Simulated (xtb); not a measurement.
I2Zn, singlet, from a rough starting geometry (GFN-xTB shapes and energies of metal compounds can be far from the true ones).

xtb was given this input:
```
$ xtb mol.xyz --gfn 2 --opt vtight --json

# file mol.xyz
3

Zn    -0.04203817    -0.04749935     0.01521474
I     -0.19121671     1.93330640    -1.47218592
I      0.27312355    -1.92690358     1.49844275
```

Problem. What does this run give for the dipole moment, HOMO-LUMO gap, total energy at the end of the optimisation?

Solution. 
* **dipole moment**: 0.00 D
* **HOMO-LUMO gap**: 5.18 eV
* **total energy at the end of the optimisation**: -8.2851 Eh
